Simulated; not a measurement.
The same molecule with X = B, Ga, In. PBE0-D4/def2-TZVP geometries, multiplicity 1. Each molecule was computed in one conformer, which needn't be the lowest.

Elements past krypton have def2 core potentials. Scalar relativity is left out up to krypton.

| X | molecule | mean X–C bond length / Å | mean X–F bond length / Å | mean X–S bond length / Å | HOMO energy (ωB97M-V/def2-TZVPP) / eV | HOMO–LUMO gap (PBE/def2-TZVPP) / eV | LUMO energy (B3LYP/def2-TZVPP) / eV |
| --- | --- | --- | --- | --- | --- | --- | --- |
| B | `CCB(F)S` | 1.563 | 1.333 | 1.805 | -10.22 | 5.62 | -0.43 |
| In | `C[CH2][In]([F])[SH]` | 2.146 | 1.960 | 2.375 | -9.84 | 4.32 | -1.55 |

Give the row for X = Ga, `C[CH2][Ga]([F])[SH]`. (An estimate is asked.)

Computed: 
```json
{"X": "Ga", "molecule": "`C[CH2][Ga]([F])[SH]`", "mean X–C bond length / Å": "1.959", "mean X–F bond length / Å": "1.759", "mean X–S bond length / Å": "2.195", "HOMO energy (ωB97M-V/def2-TZVPP) / eV": "-10.02", "HOMO–LUMO gap (PBE/def2-TZVPP) / eV": "5.11", "LUMO energy (B3LYP/def2-TZVPP) / eV": "-0.97"}
```

From B to In the mean X–C bond length rises at each step, by 0.583 Å in all; the mean X–F bond length rises at each step, by 0.627 Å in all; the mean X–S bond length rises at each step, by 0.570 Å in all; the HOMO energy (ωB97M-V/def2-TZVPP) rises at each step, by 0.38 eV in all; the HOMO–LUMO gap (PBE/def2-TZVPP) falls at each step, by 1.30 eV in all; the LUMO energy (B3LYP/def2-TZVPP) falls at each step, by 1.12 eV in all. Bonds lengthen as the atom grows down the group.

B3LYP here is the variant with VWN-RPA as its local correlation; programs differ in this.

Positive LUMOs are unbound, so they and the gaps depend on the basis.

Wall times of runs on species here (11 atoms): PBE0-D4/def2-TZVPP single point (3 runs), 2.4 to 7 s each; B97M-V/def2-TZVPP single point (3 runs), 8 to 19 s each; wB97M-V/def2-TZVPP single point (3 runs), 9 to 25 s each; PBE0-D4/def2-TZVP relaxation (3 runs), 36 s to 4.1 min each; PBE0-D4/def2-TZVP vibrational analysis (3 runs), 2.1 to 6.2 min each. They ran on 4 threads of Arm Neoverse V1 or Arm Neoverse V2 (where recorded). Some hosts were shared with other jobs. The program was a development build.
